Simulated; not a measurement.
Question: Ds I, configuration [Rn] 5f14 6d9 7s1 (a chosen configuration; the ground configuration is not known). Calculated with a radial shooting solver on a logarithmic mesh with Libxc functionals: Dirac Kohn-Sham, PBE, spin-unpolarised, spherical densities, point nucleus; open shells are shared between the two j in proportion to 2j + 1.

Spin-orbit splittings of the eigenvalues, e(l+1/2) - e(l-1/2), with zeta = 2 splitting/(2l+1) and mean radii in bohr:

| shell | occ. | splitting (eV) | zeta (eV) | <r> j=l-1/2 | <r> j=l+1/2 |
|---|---|---|---|---|---|
| 2p | 6 | ? | ? | 0.03247 | 0.04557 |
| 3p | 6 | 2369 | 1579 | 0.1020 | 0.1253 |
| 3d | 10 | 411.6 | 164.6 | 0.1069 | 0.1133 |
| 4p | 6 | 669.7 | 446.5 | 0.2322 | 0.2751 |
| 4d | 10 | 109.6 | 43.83 | 0.2667 | 0.2782 |
| 4f | 14 | 31.98 | 9.136 | 0.2577 | 0.2631 |
| 5p | 6 | 188.5 | 125.6 | 0.4788 | 0.5641 |
| 5d | 10 | 26.79 | 10.71 | 0.5998 | 0.6259 |
| 5f | 14 | 5.350 | 1.528 | 0.7452 | 0.7638 |
| 6p | 6 | 36.71 | 24.47 | 1.051 | 1.299 |
| 6d | 9 | 2.403 | 0.9612 | 1.839 | 2.032 |

Estimate the 2p splitting.

Answer: 9833 eV (zeta = 6556 eV).

Cost: the calculation behind this took 0.22 s of wall time on one thread of Arm Neoverse V2. The host was shared with other jobs.
